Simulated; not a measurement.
The beryllium ion Be3+, configuration 2s1 (not the ground configuration).

Calculated with a radial shooting solver on a logarithmic mesh with Libxc functionals: scalar-relativistic Kohn-Sham, PBE, spin-unpolarised, spherical densities, finite nucleus; Fermi nuclear charge, rms radius 2.519 fm; without spin polarisation the odd electron is poorly described.

Energy parts (eV):
| part | energy |
|---|---|
| total | -54.038 |
| kinetic | 53.721 |
| electron-nucleus | -108.168 |
| Hartree | 8.203 |
| exchange-correlation | -7.794 |

Orbitals (lengths in bohr, moments of r in powers of bohr; <r^-3> diverges for s and p1/2; r(90%) holds 90 % of the orbital's charge):
orbital,occ.,eigenvalue (eV),r(90%),<r^2>,<r^4>,<r^-3>
2s,1,-47.9903,2.28,2.612,11.19,-

The highest occupied level is 2s at -47.990 eV. Summed over all electrons, <r^2> = 2.612 bohr^2, which gives a Langevin (diamagnetic) susceptibility term of -2.07 x 10^-6 cm^3/mol. The density falls to 0.001 e/bohr^3 at r = 2.70 bohr.

The run behind this took 0.04 s (wall time) on one thread (processor not recorded).
